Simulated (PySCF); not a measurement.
Isomers of C5H14AlN.

All values: PBE0/pcSseg-1 (PySCF) at PBE0-D3(BJ)/def2-SVP geometries, gas phase, one conformer each.

(1) Rank by the lowest IAO charge on any atom, lowest value first.
A. `[CH3:1][CH2:2][CH2:3][AlH:4][N:5]([CH3:6])[CH3:7]` with C1–C2–C3–Al4 -179°, C2–C3–Al4–N5 69°
B. `[CH3:1][N@@H+:2]([AlH3-:3])[CH:4]1[CH2:5][CH2:6][CH2:7]1` with C1–N2–C4–C5 169°, N2–C4–C5–C6 -143°, C4–C5–C6–C7 20°, C5–C6–C7–C4 -20°, N2–C4–C7–C6 142°
C. `[CH2:1]=[CH:2][AlH2-:3][N+:4]([CH3:5])([CH3:6])[CH3:7]` with C1–C2–Al3–N4 178°

(2) Rank by HOMO energy, lowest first.
A. `[CH2:1]=[CH:2][CH2:3][N+:4]([CH3:5])([CH3:6])[AlH3-:7]` with C1–C2–C3–N4 -115°, C2–C3–N4–C5 63°
B. `[CH3:1][CH2:2][CH2:3][AlH:4][N:5]([CH3:6])[CH3:7]` with C1–C2–C3–Al4 -179°, C2–C3–Al4–N5 69°
C. `[CH2:1]=[CH:2][AlH2-:3][N+:4]([CH3:5])([CH3:6])[CH3:7]` with C1–C2–Al3–N4 178°

(3) Rank by LUMO energy, highest first.
A. `[CH3:1][N@@H+:2]([AlH3-:3])[CH:4]1[CH2:5][CH2:6][CH2:7]1` with C1–N2–C4–C5 169°, N2–C4–C5–C6 -143°, C4–C5–C6–C7 20°, C5–C6–C7–C4 -20°, N2–C4–C7–C6 142°
B. `[CH3:1][N+:2]1([CH3:3])[CH2:4][CH2:5][CH2:6][AlH2-:7]1` with C1–N2–C4–C5 163°, N2–C4–C5–C6 -53°, C4–C5–C6–Al7 32°, C5–C6–Al7–N2 -7°
C. `[CH2:1]=[CH:2][CH2:3][N+:4]([CH3:5])([CH3:6])[AlH3-:7]` with C1–C2–C3–N4 -115°, C2–C3–N4–C5 63°
D. `[CH2:1]=[CH:2][AlH2-:3][N+:4]([CH3:5])([CH3:6])[CH3:7]` with C1–C2–Al3–N4 178°
E. `[CH3:1][CH2:2][CH2:3][AlH:4][N:5]([CH3:6])[CH3:7]` with C1–C2–C3–Al4 -179°, C2–C3–Al4–N5 69°

## Answers

(1) A (-0.618 e), C (-0.475 e), B (-0.318 e).

(2) A (-7.34 eV), C (-6.80 eV), B (-6.27 eV).

(3) B (0.69 eV), A (0.52 eV), D (0.39 eV), E (-0.44 eV), C (-0.62 eV).

All values together:

| SMILES | μ (D) | HOMO (eV) | LUMO (eV) | lowest IAO charge (e) | highest IAO charge (e) | lowest Hirshfeld charge (e) | highest Hirshfeld charge (e) |
| --- | --- | --- | --- | --- | --- | --- | --- |
| CC[CH2][AlH][N](C)C | 0.85 | -6.27 | -0.44 | -0.618 (C) | +0.855 (Al) | -0.222 (N) | +0.507 (Al) |
| C[N+]1(C)CC[CH2][AlH2-]1 | 4.51 | -6.79 | 0.69 | -0.621 (C) | +0.576 (Al) | -0.229 (C) | +0.329 (Al) |
| C[N@@H+]([AlH3-])C1CCC1 | 5.64 | -7.28 | 0.52 | -0.318 (N) | +0.396 (Al) | -0.203 (H) | +0.279 (Al) |
| C=CC[N+](C)(C)[AlH3-] | 5.50 | -7.34 | -0.62 | -0.306 (C) | +0.405 (Al) | -0.200 (H) | +0.282 (Al) |
| C=[CH][AlH2-][N+](C)(C)C | 5.28 | -6.80 | 0.39 | -0.475 (C) | +0.572 (Al) | -0.211 (C) | +0.315 (Al) |

Conformers: `[CH3:1][CH2:2][CH2:3][AlH:4][N:5]([CH3:6])[CH3:7]` with C1–C2–C3–Al4 -179°, C2–C3–Al4–N5 69°; `[CH3:1][N+:2]1([CH3:3])[CH2:4][CH2:5][CH2:6][AlH2-:7]1` with C1–N2–C4–C5 163°, N2–C4–C5–C6 -53°, C4–C5–C6–Al7 32°, C5–C6–Al7–N2 -7°; `[CH3:1][N@@H+:2]([AlH3-:3])[CH:4]1[CH2:5][CH2:6][CH2:7]1` with C1–N2–C4–C5 169°, N2–C4–C5–C6 -143°, C4–C5–C6–C7 20°, C5–C6–C7–C4 -20°, N2–C4–C7–C6 142°; `[CH2:1]=[CH:2][CH2:3][N+:4]([CH3:5])([CH3:6])[AlH3-:7]` with C1–C2–C3–N4 -115°, C2–C3–N4–C5 63°; `[CH2:1]=[CH:2][AlH2-:3][N+:4]([CH3:5])([CH3:6])[CH3:7]` with C1–C2–Al3–N4 178°.

Time and hardware: 5 timed runs behind this (PBE0/pcSseg-1 NMR shielding; inputs of 21 atoms) took 31 to 52 s of wall time each (median 36 s), on one thread of various Arm Neoverse and Intel Xeon processors (where recorded). Some hosts were shared with other jobs, which can slow a run.
